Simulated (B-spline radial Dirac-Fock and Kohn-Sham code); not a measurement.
Calculated with a radial B-spline solver, using Dirac-Fock ΔSCF + Breit + QED. Free atoms and ions in their tabulated ground configurations, energies from the vacuum level.

Task: Order these levels by binding energy, lowest first.
A. U⁺ 4d5/2
B. Gd⁴⁺ 3p1/2
C. Cd⁷⁺ 3p1/2
D. Gd⁴⁺ 3d5/2
E. Dy²⁺ 3d3/2
F. Cm²⁺ 4d3/2

Result: A (757.0 eV), C (789.9 eV), F (941.8 eV), D (1250.3 eV), E (1348.6 eV), B (1755.6 eV).
